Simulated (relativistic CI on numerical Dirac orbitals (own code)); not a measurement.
## Sensitivity of the levels of Ts⁸⁷⁺ to α and to the nuclear radius

Calculated at this level of theory: Dirac-Coulomb-Breit CI, separate exchange-only KLI orbitals for each configuration, derivatives by finite differences, unscaled Slater integrals, QED left out (own radial code, finite nucleus).

Configuration list (outside the closed core [Ar] 3d10): 4s2, 4s 4p, 4p2, 4s 4d, 4s 4f, 4d2, 4f2, 4p 4d. Levels of other configurations are missing.

With x = (α/α₀)² − 1 an excitation energy changes as ω = ω₀ + qx; K = 2q/ω₀ is the relative enhancement. Terms are leading LS components, so labels can repeat. The field-shift factor is F = δν/δ⟨r²⟩ for the transition from the lowest level.

Lowest level 4s2 1S_0.

```
      Level  ω₀ (cm⁻¹)   q (cm⁻¹)       K  F (GHz/fm²)
4s 4p 3P°_0    1621550    -201400  -0.248      -144000
4s 4p 3P°_1    1759152    -158400   -0.18      -144000
   4p2 3P_0    3679027    -267300  -0.145      -289000
4s 4p 3P°_2   11894871   1.92e+07    3.23      -199000
4s 4p 1P°_1   12138456  1.912e+07    3.15      -198000
   4p2 3P_1   13822594  1.902e+07    2.75      -344000
   4p2 1D_2   13839968  1.902e+07    2.75      -338000
 4s 4d 3D_1   14506611  1.944e+07    2.68      -198000
 4s 4d 3D_2   14600338  1.942e+07    2.66      -203000
4p 4d 3F°_2   16215036   1.93e+07    2.38      -344000
 4s 4d 3D_3   16244356  2.135e+07    2.63      -197000
 4s 4d 1D_2   16372510  2.133e+07    2.61      -198000
4p 4d 3D°_1   16498524  1.928e+07    2.34      -343000
```

At this charge energies of transitions that change n are usually good to better than 1 %, and those within a shell (Δn = 0) to a few per cent.
